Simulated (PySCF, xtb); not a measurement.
In(H)2(NCO) (CH2InNO), SMILES O=C=[N][InH2].

GFN2-xTB (xtb) at its own geometry gives an orbital gap of 4.05 eV and a dipole moment of 3.91 D.

Geometry: B3LYP-D3(BJ)/def2-SVP. The def2 effective core potentials stand for the cores of In; spin–orbit coupling is left out.

Question: What does PBE/def2-TZVPD (PySCF) give? (Estimate from the structure and the level; the computed values follow.)

Answer: gap 3.57 eV (levels -6.47 and -2.90 eV), dipole 4.25 D.
